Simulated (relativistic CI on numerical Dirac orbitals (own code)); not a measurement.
## Energy levels of Rg60+

Method of calculation: Dirac-Coulomb-Breit CI, orbitals from a KLI potential per configuration, model QED (radiative potential, 1s self-energy scaled to tabulated hydrogen-like ionisation energies up to Z = 110 and extrapolated), unscaled Slater integrals (own radial code, finite nucleus).

Configuration list (outside the closed core [Ar] 3d10): 4s²4p⁶4d¹⁰4f⁵, 4s²4p⁶4d⁹4f⁶, 4s²4p⁶4d¹⁰4f⁴5s, 4s²4p⁵4d¹⁰4f⁶, 4s²4p⁶4d¹⁰4f³5s², 4s²4p⁶4d¹⁰4f⁴5p, 4s4p⁶4d¹⁰4f⁶, 4s²4p⁶4d¹⁰4f³5s5p, 4s²4p⁶4d¹⁰4f⁴5d, 4s²4p⁶4d¹⁰4f³5s5d, 4s²4p⁶4d¹⁰4f³5p², 4p⁶4d¹⁰4f⁷, 4s²4p⁵4d¹⁰4f⁴5s². Levels of other configurations are missing.

The lowest level is 4s²4p⁶4d¹⁰4f⁵ ⁴G°5/2, with 34 % of that term; Hund's rules for 4s²4p⁶4d¹⁰4f⁵ give ⁶H° with J = 5/2, of which the calculation keeps J, while another term leads.

```
No.  Configuration  Term     J  E (cm⁻¹)   %  Next component (%)  Landé g
  1  4s²4p⁶4d¹⁰4f⁵   ⁴G°   5/2         0  34              23 ²F°    0.780
  2  4s²4p⁶4d¹⁰4f⁵   ⁴G°   7/2    285835  40              35 ⁶H°    0.987
  3  4s²4p⁶4d¹⁰4f⁵   ⁶H°   5/2    300434  30              15 ⁴D°    0.907
  4  4s²4p⁶4d¹⁰4f⁵   ⁴F°   3/2    309381  39              27 ⁶F°    0.827
  5  4s²4p⁶4d¹⁰4f⁵   ⁴D°   1/2    331229  37              33 ²P°    0.012
  6  4s²4p⁶4d¹⁰4f⁵   ²L°  15/2    333420  30              23 ²K°    0.983
  7  4s²4p⁶4d¹⁰4f⁵   ²H°   9/2    348835  25              17 ⁴I°    0.998
  8  4s²4p⁶4d¹⁰4f⁵   ²I°  11/2    362132  22              19 ⁴I°    0.989
  9  4s²4p⁶4d¹⁰4f⁵   ²K°  13/2    368724  24              21 ⁴L°    0.980
 10  4s²4p⁶4d¹⁰4f⁵   ²G°   7/2    392557  22              14 ⁴F°    1.035
 11  4s²4p⁶4d¹⁰4f⁵   ²H°   9/2    419670  19              17 ²G°    1.039
 12  4s²4p⁶4d¹⁰4f⁵   ²D°   5/2    439469  20              19 ²F°    1.195
 13  4s²4p⁶4d¹⁰4f⁵   ²H°  11/2    454015  25              20 ²I°    1.064
 14  4s²4p⁶4d¹⁰4f⁵   ⁴P°   3/2    463321  25              21 ²P°    1.438
 15  4s²4p⁶4d¹⁰4f⁵   ⁴D°   7/2    578964  26              24 ²F°    1.206
 16  4s²4p⁶4d¹⁰4f⁵   ⁶H°   9/2    605357  42              21 ⁴G°    1.050
 17  4s²4p⁶4d¹⁰4f⁵   ⁶F°   5/2    619852  35              25 ²F°    0.921
 18  4s²4p⁶4d¹⁰4f⁵   ⁴M°  15/2    626478  36              32 ⁴I°    1.044
 19  4s²4p⁶4d¹⁰4f⁵   ⁶F°   7/2    629799  23              20 ⁶H°    1.076
 20  4s²4p⁶4d¹⁰4f⁵   ⁴F°   3/2    634234  44              31 ⁶F°    0.781
 21  4s²4p⁶4d¹⁰4f⁵   ⁶H°  11/2    635176  39              22 ⁴K°    1.045
 22  4s²4p⁶4d¹⁰4f⁵   ²P°   1/2    636967  46              46 ⁶F°    0.163
 23  4s²4p⁶4d¹⁰4f⁵   ⁴L°  13/2    642872  30              26 ⁶H°    1.041
 24  4s²4p⁶4d¹⁰4f⁵   ⁴M°  17/2    643728  51              21 ²L°    1.015
 25  4s²4p⁶4d¹⁰4f⁵   ⁴F°   5/2    660211  20              18 ⁴P°    1.169
 26  4s²4p⁶4d¹⁰4f⁵   ⁴G°   7/2    670305  37              17 ⁴H°    0.971
 27  4s²4p⁶4d¹⁰4f⁵   ⁴I°   9/2    673911  25              24 ⁶F°    1.071
 28  4s²4p⁶4d¹⁰4f⁵   ²N°  21/2    678574  46              36 ²O°    1.021
 29  4s²4p⁶4d¹⁰4f⁵   ⁴L°  15/2    679583  46              22 ⁴K°    1.001
 30  4s²4p⁶4d¹⁰4f⁵   ²N°  19/2    680274  39              25 ⁴M°    1.020
 31  4s²4p⁶4d¹⁰4f⁵   ⁴P°   3/2    685207  39              22 ⁶P°    1.601
 32  4s²4p⁶4d¹⁰4f⁵   ⁴H°   9/2    687229  35              19 ⁴G°    1.037
 33  4s²4p⁶4d¹⁰4f⁵   ²M°  17/2    687597  53              28 ²L°    0.993
 34  4s²4p⁶4d¹⁰4f⁵   ²H°  11/2    691489  25              23 ⁴I°    0.997
 35  4s²4p⁶4d¹⁰4f⁵   ⁴K°  13/2    691509  29              25 ²K°    0.997
 36  4s²4p⁶4d¹⁰4f⁵   ²K°  13/2    700112  32              24 ⁴K°    1.007
 37  4s²4p⁶4d¹⁰4f⁵   ⁴I°   9/2    711744  24              20 ⁴F°    1.038
 38  4s²4p⁶4d¹⁰4f⁵   ⁴G°  11/2    713245  25              24 ⁶F°    1.126
 39  4s²4p⁶4d¹⁰4f⁵   ⁴G°   5/2    720045  37              24 ⁴F°    0.849
 40  4s²4p⁶4d¹⁰4f⁵   ²K°  15/2    727951  41              24 ²L°    1.058
 41  4s²4p⁶4d¹⁰4f⁵   ²F°   7/2    733357  26              23 ⁴F°    1.132
 42  4s²4p⁶4d¹⁰4f⁵   ⁴G°   5/2    743384  42              19 ⁶P°    1.049
 43  4s²4p⁶4d¹⁰4f⁵   ²H°  11/2    744186  33              23 ²I°    0.974
 44  4s²4p⁶4d¹⁰4f⁵   ⁴H°   7/2    754087  35              31 ²G°    0.866
 45  4s²4p⁶4d¹⁰4f⁵   ²D°   3/2    754638  30              18 ⁴F°    1.221
 46  4s²4p⁶4d¹⁰4f⁵   ²H°  11/2    761527  38              24 ⁴H°    1.056
 47  4s²4p⁶4d¹⁰4f⁵   ²G°   9/2    765984  29              21 ²H°    1.027
 48  4s²4p⁶4d¹⁰4f⁵   ²D°   5/2    768507  36              25 ⁴F°    1.202
 49  4s²4p⁶4d¹⁰4f⁵   ²I°  13/2    768610  29              26 ²K°    1.039
 50  4s²4p⁶4d¹⁰4f⁵   ²F°   7/2    769164  25              24 ⁴G°    1.109
 51  4s²4p⁶4d¹⁰4f⁵   ⁴P°   1/2    805597  47              38 ⁴D°    1.338
 52  4s²4p⁶4d¹⁰4f⁵   ⁴F°   3/2    813493  32              27 ⁴D°    1.037
 53  4s²4p⁶4d¹⁰4f⁵   ⁴I°   9/2    820943  23              18 ²H°    0.999
 54  4s²4p⁶4d¹⁰4f⁵   ⁶P°   7/2    825607  33              21 ²G°    1.223
 55  4s²4p⁶4d¹⁰4f⁵   ⁴I°  13/2    827849  30              21 ²I°    1.083
 56  4s²4p⁶4d¹⁰4f⁵   ²L°  17/2    844156  41              33 ⁴K°    1.059
 57  4s²4p⁶4d¹⁰4f⁵   ²H°  11/2    851012  31              24 ²I°    1.078
 58  4s²4p⁶4d¹⁰4f⁵   ²H°   9/2    864192  32              25 ²G°    0.993
 59  4s²4p⁶4d¹⁰4f⁵   ²K°  15/2    880382  35              26 ⁴I°    1.081
 60  4s²4p⁶4d¹⁰4f⁵   ²I°  13/2    893424  42              31 ²K°    1.045
 61  4s²4p⁶4d¹⁰4f⁵   ²H°  11/2    894920  35              24 ⁴H°    1.096
 62  4s²4p⁶4d¹⁰4f⁵   ⁴F°   9/2    899211  28              24 ⁴G°    1.126
 63  4s²4p⁶4d¹⁰4f⁵   ⁴D°   5/2    899349  35              19 ²F°    1.160
 64  4s²4p⁶4d¹⁰4f⁵   ²F°   7/2    899732  38              24 ⁴F°    1.111
 65  4s²4p⁶4d¹⁰4f⁵   ⁴F°   5/2    913443  34              24 ²F°    0.999
 66  4s²4p⁶4d¹⁰4f⁵   ²P°   3/2    927028  32              25 ⁴D°    1.251
 67  4s²4p⁶4d¹⁰4f⁵   ⁶H°  11/2    944892  34              32 ⁴I°    1.068
 68  4s²4p⁶4d¹⁰4f⁵   ⁶H°  15/2    945168  36              24 ⁴M°    1.082
 69  4s²4p⁶4d¹⁰4f⁵   ²P°   1/2    948640  42              42 ⁴D°    0.672
 70  4s²4p⁶4d¹⁰4f⁵   ⁶H°  13/2    954495  39              19 ²K°    1.068
```

Energies count from the lowest computed level; ° marks odd parity.

The mean weight of the leading LS term, summed over parents, in these 70 levels is 33 %, and that of the leading jj configuration (from the same eigenvectors) 95 %, so jj coupling describes them better and the LS labels are nominal.

At this charge energies of transitions that change n are usually good to better than 1 %, and those within a shell (Δn = 0) to a few per cent.

LS names give the leading component of a level, which can be under half, so a name can repeat, a term be missing and a line seem to break the LS rules.

The calculation behind this took 9.7 s of wall time on one thread (processor not recorded).
